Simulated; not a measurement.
Correlation energies from several functionals, in hartree. Species: Lr+ [Rn] 5f14 7s2; Xe [Xe]; K12+ [He] 2s2 2p3; Al6+ [He] 2s2 2p3. Calculated with a radial shooting solver on a logarithmic mesh with Libxc functionals: non-relativistic Kohn-Sham, PBE, spin-polarised, spherical densities, point nucleus. Every spin shell is full or empty, so the densities are truly spherical. Functionals are evaluated on that one density, not self-consistently.

functional      Lr+       Xe      K12+      Al6+
PW92        -11.049  -5.1784  -0.64580  -0.56692
Wigner      -5.5406  -2.8816  -0.29314  -0.28731
Chachiyo    -10.939  -5.1111  -0.62616  -0.54880
LYP         -5.6814  -2.7456  -0.26276  -0.24455
PW91        -7.1183  -3.1476  -0.26005  -0.24100
OP (B88)    -5.5963  -2.6664  -0.26837  -0.24861
TPSS        -6.6535  -2.9189  -0.22297  -0.21403
revTPSS     -6.7017  -2.9544  -0.22832  -0.22023
r2SCAN      -6.7351  -2.9247  -0.22540  -0.21374
Tao-Mo      -6.5381  -2.8186  -0.19089  -0.18193

Cost: 4 timed runs behind this took 0.13 to 0.49 s of wall time each, on one thread (processor not recorded).
